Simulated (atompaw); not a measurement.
**zinc: PAW (atompaw) pseudisation with PBEsol, scalar-relativistic reference atom.**

The input file (atompaw 4.2.0.5):

```
Zn 30
GGA-PBESOL scalarrelativistic loggrid 1500 logderivrange -3 5 201
4 4 3 0 0 0
4 1 0
0 0 0
c
c
c
v
c
c
v
v
2
2.40 2.40 2.25 1.20
y
3.2
n
y
3.05
n
y
0.05
n
custom rrkj vanderbiltortho gaussian
3 1 troulliermartins
2.40
2.40
2.40
2.40
1.35
1.35
PWSCFOUT
UPFDX 0.0125d0 UPFXMIN -7.d0 UPFZMESH 30.d0
END
```

Command:

```bash
atompaw < Zn.input > Zn.log
```

Output (summary file):

```
Completed calculations for Zn (AE)

 Exchange-correlation type: GGA, Perdew-Burke-Ernzerhof modified (PBEsol)

 Radial integration grid is logarithmic
 r0 =   2.7940573E-04 h =   8.3821719E-03   n =      1500 rmax =   8.0000000E+01

 Scalar relativistic calculation

 AEatom converged in  44 iterations
   nz     =  30.00
   delta  =       1.273166012635E-17

 All Electron Orbital energies:
  n  l      occupancy      energy
  1  0      2.0000000E+00 -6.9950447E+02
  2  0      2.0000000E+00 -8.5058369E+01
  3  0      2.0000000E+00 -9.4756721E+00
  4  0      2.0000000E+00 -4.4086323E-01
  2  1      6.0000000E+00 -7.3753320E+01
  3  1      6.0000000E+00 -6.1192042E+00
  4  1      0.0000000E+00 -7.9042663E-02
  3  2      1.0000000E+01 -7.4739598E-01

 Total energy
   Total                    :    -3589.20172691634798

 ---
 Completed calculations for Zn (SC)

 Exchange-correlation type: GGA, Perdew-Burke-Ernzerhof modified (PBEsol)

 Radial integration grid is logarithmic
 r0 =   2.7940573E-04 h =   8.3821719E-03   n =      1500 rmax =   8.0000000E+01

 Scalar relativistic calculation

 SCatom converged in   1 iterations
   nz     =  30.00
   delta  =       8.353014718513E-18

 Valence Electron Orbital energies:
  n  l      occupancy      energy
   4  0      2.0000000E+00 -4.4086323E-01
   4  1      0.0000000E+00 -7.9042663E-02
   3  2      1.0000000E+01 -7.4739598E-01

 Total energy
   Total                    :    -3589.20172691612015
   Valence                  :     -240.92330436241582

 PAW parameters:
       lmax =            2
         rc =    2.4064825555216163
        irc =         1082
   rc_shape =    2.4064825555216163
    rc_vloc =    2.2503836946607780
    rc_core =    1.2000091477965622
   Vloc: Norm-conserving Troullier-Martins with l= 3;e=   1.0000E+00
   Projector type: RRKJ pseudization + Vanderbilt ortho.
   Gaussian compensation charge shape with gausstol =   1.0000E-04

 Number of basis functions     6
 No.   n  nodes  l      Energy         Cp coeff         Occ
  1    4    3    0   -0.4408632E+00  0.7566160E+01  0.2000000E+01
  2  999    4    0    0.3200000E+01  0.1173254E+01  0.0000000E+00
  3    4    2    1   -0.7904266E-01  0.7344666E+02  0.0000000E+00
  4  999    3    1    0.3050000E+01  0.2181414E+00  0.0000000E+00
  5    3    0    2   -0.7473960E+00 -0.1450095E+03  0.1000000E+02
  6  999    1    2    0.5000000E-01 -0.2105165E+03  0.0000000E+00

 Eigenvalues of overlap operator (in the basis of projectors):
    1        4.30208996E-02
    2        3.71261468E-01
    3        3.27914157E+00
    4        2.11106252E+01
    5        3.88036947E+01
    6        1.63965876E+05

 Orbital leakage outside PAW augmentation regions
   orb  is_core?  %out_of_sphere
   1 0    T          -0.00
   2 0    T          -0.00
   3 0    T           0.00
   4 0    F          52.34
   2 1    T           0.00
   3 1    T           0.02
   4 1    F          83.70
   3 2    F           2.23

 Summary of PAW energies
   Total valence energy     :   -240.92343347425589
   Smooth energy            :     35.19962526935586
   One center               :   -276.12305874361175
   Smooth kinetic           :     45.70170369210529
   Vloc energy              :     -2.18665213561025
   Smooth exch-corr         :    -14.71966663665878
   One-center xc            :   -125.41492003104572
```

The run took about 15 s on one core of a shared server CPU.
